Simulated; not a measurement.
Program: an electronic-structure code. Geometries: PBE0-D4/def2-TZVP. ΔE: electronic, gas phase. CCSD(T)/CBS adds triple-zeta CCSD(T) − MP2 to the extrapolated MP2 energy (def2 sets, frozen cores). DFT in def2-TZVPP. For Ge outer-core shells are correlated without core-valence functions, which leaves a few kJ/mol of doubt a bond. Scalar relativity is left out up to krypton. Each species was taken in one conformer, which may not be the lowest.

`C[BH][GeH3]` + `O[SiH2]O[SiH2]Cl` → `O[SiH2][BH][GeH3]` + `CO[SiH2]Cl`  (redistribution)

```csv
level,ΔE (kJ/mol)
PBE0-D4,238.2
HF/def2-TZVPP,258.0
```

**Question.** What does CCSD(T)/CBS give? (Best estimate.)

**Answer.** The calculation gave: +251.3 kJ/mol. The listed levels differ from it by -13.1, 6.7 kJ/mol.

Largest T1 diagnostic among the species: 0.013.

From r2SCAN to r2SCAN0 (25 % exact exchange), in def2-TZVPP and without D4, ΔE moves by +4.9 kJ/mol. At CCSD(T), def2-SVP lies −19.5 kJ/mol from the extrapolated value and def2-TZVPP −3.5 kJ/mol.

CCSD(T)/CBS has its own doubt, a few kJ/mol and more with outer-core shells, so smaller differences from it don't rank the levels.

Wall times of runs on species here (9 to 11 atoms): PBE0-D4/def2-TZVPP single point (4 runs), 2.8 to 5.5 s each; PBE0-D4/def2-TZVP vibrational analysis (4 runs), 2 to 2.3 min each. They ran on 2 to 4 threads of virtual AMD Turin (where recorded). Some hosts were shared, and the program was a development build.
